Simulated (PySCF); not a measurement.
Ligands exchanged one at a time, In NH2-N(CH3)2. All species are isolated molecules in the gas phase. One relaxed conformer stands for each flexible species; it need not be the lowest. Strings in code marks are SMILES.

The T1 excitation (TDA) from two functionals at the same geometries (PBE0-D3(BJ)/def2-SVP), both in PySCF: PBE-D3(BJ)/def2-TZVP and M06-2X/def2-TZVP. Excitations are Tamm–Dancoff values on a coarser integration grid. The basis has no diffuse functions, so Rydberg states are missing or too high.

```tsv
species	PBE-D3(BJ)/def2-TZVP (eV)	M06-2X/def2-TZVP (eV)
0 of 3 NH2 replaced by N(CH3)2 (`[NH2][In]([NH2])[NH2]`)	3.49	4.38
1 of 3 NH2 replaced by N(CH3)2 (`C[N](C)[In]([NH2])[NH2]`)	2.67	3.75
2 of 3 NH2 replaced by N(CH3)2 (`C[N](C)[In]([NH2])[N](C)C`)	2.56	3.54
```

Over these rows, drawn at random from the members with no instability flagged (it was tested for open shells, ions and some series alone), PBE minus M06-2X: mean -0.99 eV, from -1.09 eV to -0.90 eV.
